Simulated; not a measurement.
All-electron atom: Cm in [Rn] 5f7 7s2 6f1 (not the ground configuration).

Calculated with a radial shooting solver on a logarithmic mesh with Libxc functionals: Dirac Kohn-Sham, SOGGA, spin-unpolarised, spherical densities, finite nucleus; open shells are shared between the two j in proportion to 2j + 1; Fermi nuclear charge, rms radius 5.8153 fm.

Energy parts (hartree):
total: -31330.9477
kinetic: 39245.1759
electron-nucleus: -81652.2278
Hartree: 11585.6886
exchange-correlation: -509.5844

Orbitals (lengths in bohr, moments of r in powers of bohr):
orbital,occ.,eigenvalue (hartree),<r^2>,small-component weight
1s1/2,2,-4715.940,0.0002320,1.41e-01
2s1/2,2,-895.6253,0.003392,3.34e-02
2p1/2,2,-866.1094,0.002310,3.37e-02
2p3/2,4,-692.0421,0.003469,2.79e-02
3s1/2,2,-229.4257,0.02197,1.16e-02
3p1/2,2,-215.7015,0.01962,1.15e-02
3p3/2,4,-175.1497,0.02569,9.84e-03
3d3/2,4,-153.2878,0.01916,9.74e-03
3d5/2,6,-145.2605,0.02076,9.33e-03
4s1/2,2,-60.13987,0.1010,4.26e-03
4p1/2,2,-53.82186,0.1000,4.17e-03
4p3/2,4,-43.01935,0.1266,3.52e-03
4d3/2,4,-32.94105,0.1245,3.30e-03
4d5/2,6,-30.98308,0.1328,3.15e-03
4f5/2,6,-17.70856,0.1232,2.81e-03
4f7/2,8,-17.17987,0.1272,2.75e-03
5s1/2,2,-13.86778,0.4218,1.43e-03
5p1/2,2,-11.32330,0.4531,1.33e-03
5p3/2,4,-8.62806,0.5737,1.10e-03
5d3/2,4,-4.88288,0.7081,8.94e-04
5d5/2,6,-4.48025,0.7587,8.42e-04
6s1/2,2,-2.26345,2.025,3.52e-04
6p1/2,2,-1.50714,2.517,2.84e-04
6p3/2,4,-1.06583,3.421,2.09e-04
5f5/2,3,-0.49120,1.772,4.23e-04
5f7/2,4,-0.43953,1.893,4.02e-04
7s1/2,2,-0.31821,13.56,5.12e-05
6f5/2,0.428571,-0.01502,317.2,1.01e-06
6f7/2,0.571429,-0.01501,317.5,1.02e-06

The highest occupied level is 6f7/2 at -0.408 eV. Summed over all electrons, <r^2> = 395.9 bohr^2, which gives a Langevin (diamagnetic) susceptibility term of -314 x 10^-6 cm^3/mol. The electron density at the nucleus is 8.658e+06 e/bohr^3. The density falls to 0.001 e/bohr^3 at r = 4.81 bohr.

Cost: the run behind this took 0.38 s of wall time on one thread (processor not recorded).
